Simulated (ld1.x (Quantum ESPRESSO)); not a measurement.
# Reading a pseudo-wave (Am)

Columns: radius, all-electron u(r) and pseudo u(r) of the 5f shell (level -16.05 eV) of americium in the configuration [Xe] 4f14 5d10 5f7 6s2 6p6 6d0 7s0 7p0; PBE, scalar-relativistic, TM scheme, ld1.x (Quantum ESPRESSO) 7.5.

```json
{"r (bohr)": "0.208", "all-electron": "0.4639", "pseudo": "-0.0209"}
{"r (bohr)": "0.415", "all-electron": "-0.0203", "pseudo": "-0.2321"}
{"r (bohr)": "0.622", "all-electron": "-0.6354", "pseudo": "-0.6460"}
{"r (bohr)": "0.830", "all-electron": "-0.8964", "pseudo": "-0.9276"}
{"r (bohr)": "1.038", "all-electron": "-0.9183", "pseudo": "-0.9453"}
{"r (bohr)": "1.245", "all-electron": "-0.8408", "pseudo": "-0.8461"}
{"r (bohr)": "1.453", "all-electron": "-0.7336", "pseudo": "-0.7336"}
{"r (bohr)": "1.660", "all-electron": "-0.6264", "pseudo": "-0.6264"}
{"r (bohr)": "1.868", "all-electron": "-0.5289", "pseudo": "-0.5289"}
{"r (bohr)": "2.075", "all-electron": "-0.4446", "pseudo": "-0.4446"}
{"r (bohr)": "2.282", "all-electron": "-0.3729", "pseudo": "-0.3729"}
{"r (bohr)": "2.490", "all-electron": "-0.3123", "pseudo": "-0.3123"}
{"r (bohr)": "2.698", "all-electron": "-0.2615", "pseudo": "-0.2615"}
{"r (bohr)": "2.905", "all-electron": "-0.2194", "pseudo": "-0.2194"}
{"r (bohr)": "3.113", "all-electron": "-0.1840", "pseudo": "-0.1840"}
{"r (bohr)": "3.320", "all-electron": "-0.1546", "pseudo": "-0.1546"}
{"r (bohr)": "3.528", "all-electron": "-0.1298", "pseudo": "-0.1298"}
{"r (bohr)": "3.735", "all-electron": "-0.1090", "pseudo": "-0.1090"}
{"r (bohr)": "3.943", "all-electron": "-0.0914", "pseudo": "-0.0914"}
{"r (bohr)": "4.150", "all-electron": "-0.0766", "pseudo": "-0.0766"}
{"r (bohr)": "4.358", "all-electron": "-0.0641", "pseudo": "-0.0641"}
{"r (bohr)": "4.565", "all-electron": "-0.0536", "pseudo": "-0.0536"}
{"r (bohr)": "4.773", "all-electron": "-0.0447", "pseudo": "-0.0447"}
{"r (bohr)": "4.980", "all-electron": "-0.0373", "pseudo": "-0.0373"}
{"r (bohr)": "5.188", "all-electron": "-0.0311", "pseudo": "-0.0311"}
{"r (bohr)": "5.395", "all-electron": "-0.0259", "pseudo": "-0.0259"}
```

(1) How many radial nodes do the two functions have?

(2) At about which radius was the pseudo-wave matched?

(3) Is the pseudo-wave norm-conserving?

Results:

(1) The all-electron 5f function has n − l − 1 = 1; the pseudo-wave has 0, since the states of the same l below it are removed with the core.

(2) 1.55 bohr, where the columns begin to agree (steps of 0.21 bohr).

(3) Yes: the TM scheme keeps the norm inside the radius equal to the all-electron one, which fixes the energy derivative of the logarithmic derivative at the level.

Timing: the calculation behind this took 2.2 s (wall time) on one thread (processor not recorded).
